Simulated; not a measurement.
The numbers below are computed, except where a source is named.
All-electron atom: neutral copernicium in [Rn] 5f14 6d10 7s2 (a chosen configuration; the ground configuration is not known).

Code: a radial shooting solver on a logarithmic mesh with Libxc functionals. Model: Dirac Kohn-Sham, PBE, spin-unpolarised, spherical densities, point nucleus.

Energy parts (eV):
part                       energy
total                 -1293205.92
kinetic                1894885.92
electron-nucleus      -3629276.64
Hartree                 460412.22
exchange-correlation    -19227.41

Orbitals (lengths in bohr, moments of r in powers of bohr):
orbital,occ.,eigenvalue (eV),<r^2>,<r^4>
1s1/2,2,-192962.9,0.0001385,6.072e-08
2s1/2,2,-39213.51,0.001972,7.292e-06
2p1/2,2,-37959.70,0.001280,3.861e-06
2p3/2,4,-27051.47,0.002434,0.00001174
3s1/2,2,-10487.72,0.01309,0.0002647
3p1/2,2,-9937.115,0.01150,0.0002161
3p3/2,4,-7298.686,0.01751,0.0004812
3d3/2,4,-6534.893,0.01281,0.0002893
3d5/2,6,-6087.557,0.01432,0.0003536
4s1/2,2,-2987.660,0.05902,0.004989
4p1/2,2,-2730.185,0.05758,0.004860
4p3/2,4,-1979.025,0.08178,0.009662
4d3/2,4,-1607.900,0.07763,0.009151
4d5/2,6,-1487.553,0.08446,0.01078
4f5/2,6,-1000.508,0.07236,0.008828
4f7/2,8,-965.1328,0.07536,0.009524
5s1/2,2,-769.9178,0.2287,0.07260
5p1/2,2,-657.5367,0.2386,0.08020
5p3/2,4,-442.9682,0.3356,0.1585
5d3/2,4,-287.6859,0.3793,0.2105
5d5/2,6,-257.5667,0.4134,0.2504
6s1/2,2,-136.1568,0.9557,1.281
6p1/2,2,-96.4874,1.104,1.750
5f5/2,6,-74.8844,0.5757,0.5553
5f7/2,8,-68.5789,0.6043,0.6151
6p3/2,4,-52.3486,1.705,4.276
6d3/2,4,-10.0746,3.248,19.05
7s1/2,2,-9.5016,6.795,74.02
6d5/2,6,-6.9110,3.952,29.86
7p1/2,0,-2.7019,13.18,325.9

The highest occupied level is 6d5/2 at -6.911 eV. The density falls to 0.001 e/bohr^3 at r = 4.31 bohr. Summed over all electrons, <r^2> = 78.49 bohr^2, which gives a Langevin (diamagnetic) susceptibility term of -62.2 x 10^-6 cm^3/mol.

Timing: the run behind this needed 0.28 s of wall time on one thread (processor not recorded).
